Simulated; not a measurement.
Species: the titanium ion Ti2+. Configuration: [Ar] 3d2. Method: Dirac Kohn-Sham, LDA (Slater exchange, Perdew-Wang correlation), spin-unpolarised, spherical densities, finite nucleus; open shells are shared between the two j in proportion to 2j + 1; Fermi nuclear charge, rms radius 3.5921 fm; computed with a radial shooting solver on a logarithmic mesh with Libxc functionals.

Unscreened Slater integrals over Kohn-Sham orbitals (cm^-1). Large and small components are both included. Empty in this configuration: 4s1/2.

| integral | value |
|---|---|
| F0(3d5/2,3d5/2) | 142140 |
| F2(3d5/2,3d5/2) | 65046 |
| F4(3d5/2,3d5/2) | 40323 |
| F0(3d5/2,3d3/2) | 142310 |
| F2(3d5/2,3d3/2) | 65121 |
| G2(3d5/2,3d3/2) | 65094 |
| G4(3d5/2,3d3/2) | 40353 |
| F0(3d5/2,3p3/2) | 159240 |
| F2(3d5/2,3p3/2) | 74205 |
| G1(3d5/2,3p3/2) | 92636 |
| G3(3d5/2,3p3/2) | 55480 |
| F0(3d5/2,3p1/2) | 159740 |
| G3(3d5/2,3p1/2) | 55556 |
| F0(3d5/2,4s1/2) | 83416 |
| G2(3d5/2,4s1/2) | 13954 |
| F0(3d3/2,3d3/2) | 142490 |
| F2(3d3/2,3d3/2) | 65196 |
| F0(3d3/2,3p3/2) | 159460 |
| F2(3d3/2,3p3/2) | 74328 |
| G1(3d3/2,3p3/2) | 92778 |
| G3(3d3/2,3p3/2) | 55568 |
| F0(3d3/2,3p1/2) | 159970 |
| G1(3d3/2,3p1/2) | 92997 |
| F0(3d3/2,4s1/2) | 83449 |
| G2(3d3/2,4s1/2) | 13895 |
| F0(3p3/2,3p3/2) | 182540 |
| F2(3p3/2,3p3/2) | 91266 |
| F0(3p3/2,3p1/2) | 183230 |
| G2(3p3/2,3p1/2) | 91564 |
| F0(3p3/2,4s1/2) | 86593 |
| G1(3p3/2,4s1/2) | 6705.6 |
| F0(3p1/2,3p1/2) | 183930 |
| F0(3p1/2,4s1/2) | 86668 |
| G1(3p1/2,4s1/2) | 6648.6 |
| F0(4s1/2,4s1/2) | 68227 |

Timing: the run behind this took 0.11 s of wall time on one thread (processor not recorded).
